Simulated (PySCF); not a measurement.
Positional isomers: thiophene hydroxy. Gas-phase values, no solvent. One relaxed conformer stands for each flexible species; it need not be the lowest. Strings in code marks are SMILES.

Quantity: electronic energy of isomers of C4H4OS relative to `Oc1ccsc1` (H–O–C–C torsion 0°), in eV.

Case: `Oc1cccs1` (H–O–C–S torsion 180°). Geometry of `c1c(scc1)O` (neutral, multiplicity 1, Å):

```xyz
10

O      2.3151     0.5175    -0.0235
C      0.9798     0.3365    -0.0669
C      0.2204    -0.7098     0.3658
C     -1.1628    -0.4919     0.1243
C     -1.4190     0.6983    -0.4779
S      0.0247     1.5834    -0.7652
H      2.7172    -0.2525     0.3893
H      0.6302    -1.5952     0.8353
H     -1.9359    -1.2000     0.3916
H     -2.3696     1.1137    -0.7727
```

Question: Predict the electronic energy of isomers of C4H4OS relative to `Oc1ccsc1` (H–O–C–C torsion 0°) from PBE-D3(BJ)/def2-TZVP // PBE0-D3(BJ)/def2-TZVP (PySCF).

Answer: 0.094 eV.
